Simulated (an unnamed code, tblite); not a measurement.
Isomers of LiAlO2 (singlet), found by a short tight-binding search and relaxed with r2SCAN-D4/def2-TZVP in the unnamed code.

The xTB rows come from tblite. Correlated methods freeze 7 core orbitals; core or outer-core shells of Li are correlated, in sets that lack core-valence functions.

A: At CCSD(T)/def2-TZVPP T1 of the charge 0 singlet is large (up to 0.025), so the single-reference result is doubtful. B: At CCSD(T)/def2-TZVPP T1 of the charge 0 singlet is large (up to 0.023), so the single-reference result is doubtful.

Other spin states were run for one of them alone.

A:

| atom | x (Å) | y (Å) | z (Å) |
| --- | --- | --- | --- |
| Li1 | 0.504 | -0.740 | 0.892 |
| Al2 | -0.384 | 0.564 | -0.680 |
| O3 | -0.156 | 1.154 | 0.833 |
| O4 | 0.037 | -0.979 | -1.045 |

B:

Cartesian coordinates in Å:
```
Li -1.9612 -0.9178 -1.1728
Al 0.6637 0.3101 0.3968
O -0.6516 -0.3041 -0.3844
O 1.9490 0.9118 1.1605
```

Problem. Estimate which lies lowest at each level, and how far above it the others are (kcal/mol).

Solution. 
```csv
level,A,B
GFN1-xTB,16.5,0.0
GFN2-xTB,38.8,0.0
HF/def2-TZVPP,23.4,0.0
PBE-D4/def2-TZVP,13.9,0.0
BLYP-D4/def2-TZVP,15.5,0.0
r2SCAN-D4/def2-TZVP,15.3,0.0
PBE0-D4/def2-TZVP,16.4,0.0
BHLYP-D4/def2-TZVP,19.8,0.0
MP2/def2-TZVPP,17.7,0.0
CCSD/def2-TZVPP,19.0,0.0
CCSD(T)/def2-TZVPP,17.5,0.0
```
Point groups (tolerance 0.1 Å): A C2v, B C∞v. Lower isomers may exist.

Time and hardware: inputs of 4 atoms, on Arm Neoverse N1. For example: CCSD(T)/def2-TZVPP single point in the unnamed code (2 runs), 12 to 13 s each on 2 threads. Each time covers all that its run computed. The hosts were shared, so the times are rough. The unnamed code was a development build.
